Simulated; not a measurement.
Input:

Input:
```yaml
crystal:
  periodic: [false, false, false]
  atoms:
    - {symbol: Lu, position_ang: [-0.03571797, 0.06494287, 0.15330214]}
    - {symbol: F, position_ang: [-1.52786790, -1.18719848, -0.35040668]}
    - {symbol: F, position_ang: [0.09492039, 1.59234282, -1.14979992]}
    - {symbol: F, position_ang: [1.71472258, -0.91747144, 0.29082303]}
basis:
  gaussian:
    orbitals: def2-TZVP
hamiltonian:
  xc: {name: wB97M-V}
total_charge: -1
magnetization: {spin_polarized: true, initial_magnetization: 1}
output: {forces: true}
```

### Question
What final total energy does it print?

### Answer
-1535.33626 Eh (wB97M-V/def2-TZVP). The basis has 189 functions.
